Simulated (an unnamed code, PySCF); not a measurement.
Energy difference 5 R1 + R2 → 3 P1 + P2 + 2 P3, each structure at its B3LYP-D3(BJ)/def2-TZVP stationary point, reached from a drawn start (curvature not checked).
R1: H2 (SMILES [H][H]), charge 0, multiplicity 1.
P1: HCl (SMILES Cl), charge 0, multiplicity 1.
P2: NH3 (SMILES N), charge 0, multiplicity 1.
P3, SiH4 (SMILES [SiH4]) (charge 0, multiplicity 1):
| atom | x (Å) | y (Å) | z (Å) |
|---|---|---|---|
| Si | 0.0000 | 0.0000 | 0.0000 |
| H | 0.8547 | 0.8547 | 0.8547 |
| H | -0.8547 | -0.8547 | 0.8547 |
| H | -0.8547 | 0.8547 | -0.8547 |
| H | 0.8547 | -0.8547 | -0.8547 |
R2, Cl3H4NSi2 (SMILES [SiH3]N[Si](Cl)(Cl)Cl) (charge 0, multiplicity 1):
```xyz
10

Si     1.4100    -0.2723     0.4247
N     -0.0088    -0.4122    -0.4831
Si    -1.5323     0.4276    -0.3117
Cl     3.0170     0.2313    -0.7385
Cl     1.0994     1.1846     1.8234
Cl     1.9007    -2.0192     1.3723
H      0.0235    -1.0872    -1.2359
H     -2.1244     0.1944     1.0222
H     -2.4150    -0.1298    -1.3600
H     -1.3701     1.8828    -0.5132
```

| level | reaction energy (eV) | minus MP2/CBS(cc-pV(T+d)Z, cc-pV(Q+d)Z) + ΔCCSD(T)/cc-pV(T+d)Z |
|---|---|---|
| HF/cc-pV(T+d)Z | 2.417 | -0.799 |
| BLYP/def2-TZVPP | 2.619 | -0.598 |
| revPBE/def2-TZVPP | 2.691 | -0.525 |
| r2SCAN-D3(BJ)/def2-TZVPP | 3.372 | 0.155 |
| B3LYP/def2-TZVPP | 2.660 | -0.556 |
| B3LYP-D3(BJ)/def2-TZVPP | 3.142 | -0.075 |
| PBE0-D4/def2-TZVPP | 3.077 | -0.140 |
| BHLYP/def2-TZVPP | 2.677 | -0.540 |
| BHLYP-D3(BJ)/def2-TZVPP | 3.099 | -0.118 |
| BHLYP-D4/def2-TZVPP | 3.124 | -0.093 |
| CAM-B3LYP/def2-TZVPP | 2.711 | -0.506 |
| CAM-B3LYP-D3(BJ)/def2-TZVPP | 2.977 | -0.240 |
| CAM-B3LYP-D4/def2-TZVPP | 2.994 | -0.223 |
| wB97X-V/def2-TZVPP | 3.075 | -0.142 |
| B2PLYP/def2-TZVPP | 2.962 | -0.255 |
| B2PLYP-D4/def2-TZVPP | 3.178 | -0.039 |
| MP2/CBS(cc-pV(T+d)Z, cc-pV(Q+d)Z) | 3.713 | 0.496 |
| SCS-MP2/cc-pV(T+d)Z | 3.193 | -0.024 |
| CCSD(T)/cc-pV(T+d)Z | 3.010 | -0.206 |
| MP2/CBS(cc-pV(T+d)Z, cc-pV(Q+d)Z) + ΔCCSD(T)/cc-pV(T+d)Z | 3.217 | 0.000 |

 The comparison column counts from a level with limits of its own.

P less R. No zero-point or thermal terms. One arrangement of each flexible species, with no search for the lowest.

Cores are frozen in the correlated methods. CBS: X⁻³ extrapolation of the correlation energy, Hartree–Fock from the larger set.

Codes used: the unnamed code with Gaussian orbitals; PySCF for the D3/D4 terms. All values are computed, each at the level named.
